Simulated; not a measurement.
Reaction (ligand exchange at the Si–C bond): `BC([SiH3])=S` + `[OH][Al]([SH])[SH]` → `[SiH3][O][Al]([SH])[SH]` + `BC=S`

Calculated with an electronic-structure code (gas phase, PBE0-D4/def2-TZVP geometries, no zero-point term in ΔE). CCSD(T)/CBS is the MP2 limit (def2-TZVPP, def2-QZVPP) plus CCSD(T) − MP2 in def2-TZVPP, frozen cores. This one scheme is used for every species. DFT in def2-TZVPP. One conformer a species, not always the lowest. Close contacts that the SMILES don't draw, and that count in the energies: S···B 2.10 Å in `BC([SiH3])=S`; S···B 2.17 Å in `BC=S`.

```tsv
species	ωB97M-V energy (Eh)
`BC([SiH3])=S`	-753.55666
`[OH][Al]([SH])[SH]`	-1115.98465
`[SiH3][O][Al]([SH])[SH]`	-1406.70285
`BC=S`	-462.87537
```

Q: Work out ΔE.

A: ΔE = (-1406.70285) + (-462.87537) − (-753.55666) − (-1115.98465) = -0.03691 Eh = -23.2 kcal/mol. CCSD(T)/CBS gives -22.9 kcal/mol.

Largest T1 diagnostic among the species: 0.021, so the coupled-cluster value is less sure than usual.

From r2SCAN to r2SCAN0 (25 % exact exchange), in def2-TZVPP and without D4, ΔE moves by −0.9 kcal/mol. In def2-TZVPP, CCSD(T) changes the Hartree–Fock value by +6.4 kcal/mol (the triples alone add +1.1 kcal/mol) and MP2 changes it by +6.7 kcal/mol.

Wall-clock times of runs on species here (6 to 10 atoms): PBE0-D4/def2-TZVPP single point (4 runs), 0.75 to 4.3 s each on 2 to 4 threads; CCSD(T)/def2-QZVPP single point, 3.9 min on 2 threads. They ran on Arm Neoverse V1 or Intel Xeon 6975P-C (where recorded). Some hosts were shared, and the program was a development build.
